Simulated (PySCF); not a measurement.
Choosing a molecule for a target property.

Species are written as SMILES; each is one conformer at its optimised geometry, gas phase, non-relativistic unless stated. Electronic properties by PySCF.

The conformers computed, where there is a choice (atom-mapped SMILES and torsion angles):
- `[CH3:1][CH2:2][CH2:3][C:4]([CH3:5])([O:6][CH3:7])[O:8][CH3:9]`: C1–C2–C3–C4 175°, C2–C3–C4–C5 58°, C3–C4–O6–C7 177°, C3–C4–O8–C9 56°
- `[CH3:1][S:2][SiH2:3][AsH2:4]`: C1–S2–Si3–As4 178°, H–As4–Si3–S2 -176°, H–As4–Si3–S2 -84°

The conformers of `c1coc(B2NCCN2)c1` aren't listed.

Problem. Wanted: HOMO–LUMO gap between 4.8 eV and 6 eV (PBE0/def2-SVPD) and dipole moment above 3 D (PBE0/def2-SVPD), at PBE0-D3(BJ)/def2-SVP geometries. Which candidate meets both?
A. `CS[SiH2][AsH2]`
B. `O=[P@@H]1C=Cc2ccccc21`
C. `C#Cc1oc2ccccc2p1`
D. `CCCC(C)(OC)OC`

Solution. B. Computed values:
| species | HOMO–LUMO gap | dipole moment |
| --- | --- | --- |
| C#Cc1oc2ccccc2p1 | 4.44 eV | 1.11 D |
| O=[P@@H]1C=Cc2ccccc21 | 5.10 eV | 4.95 D |
| CS[SiH2][AsH2] | 6.76 eV | 1.68 D |
| CCCC(C)(OC)OC | 8.32 eV | 0.17 D |

Problem. Wanted: static isotropic polarisability between 97 au and 130 au (PBE0/def2-SVPD) and electronic spatial extent ⟨r²⟩ about the centre of nuclear charge below 1520 bohr² (PBE0/def2-SVPD), at PBE0-D3(BJ)/def2-SVP geometries. Which candidate meets both?
A. `C#Cc1oc2ccccc2p1`
B. `O=[P@@H]1C=Cc2ccccc21`
C. `CS[SiH2][AsH2]`
D. `CCCC(C)(OC)OC`

Solution. C. Computed values:
| species | static isotropic polarisability | electronic spatial extent ⟨r²⟩ about the centre of nuclear charge |
| --- | --- | --- |
| CCCC(C)(OC)OC | 95.9 au | 1509 bohr² |
| CS[SiH2][AsH2] | 98.2 au | 1220 bohr² |
| O=[P@@H]1C=Cc2ccccc21 | 115.5 au | 1537 bohr² |
| C#Cc1oc2ccccc2p1 | 140.9 au | 1956 bohr² |

Problem. Wanted: HOMO energy between -7.4 eV and -6.6 eV (PBE0/def2-SVPD) and lowest singlet excitation above 4.6 eV (TDDFT PBE0/def2-SVPD), at PBE0-D3(BJ)/def2-SVP geometries. Which candidate meets both?
A. `C1[P@@H](=O)c2ccccc2C=1`
B. `c1coc(B2NCCN2)c1`
C. `CCCC(C)(OC)OC`
D. `CS[SiH2][AsH2]`

Solution. D. Computed values:
| species | HOMO energy | lowest singlet excitation |
| --- | --- | --- |
| CCCC(C)(OC)OC | -7.60 eV | 7.26 eV |
| C1[P@@H](=O)c2ccccc2C=1 | -7.20 eV | 4.12 eV |
| CS[SiH2][AsH2] | -6.97 eV | 5.38 eV |
| c1coc(B2NCCN2)c1 | -6.22 eV | 5.05 eV |

Time and hardware: 5 timed runs behind this (TDDFT PBE0/def2-SVPD; inputs of 11 to 25 atoms) needed 31 s to 14 min of wall time each (median 8.4 min), on one thread of various AMD EPYC, Arm Neoverse and Intel Xeon processors (where recorded). Some hosts were shared with other jobs.
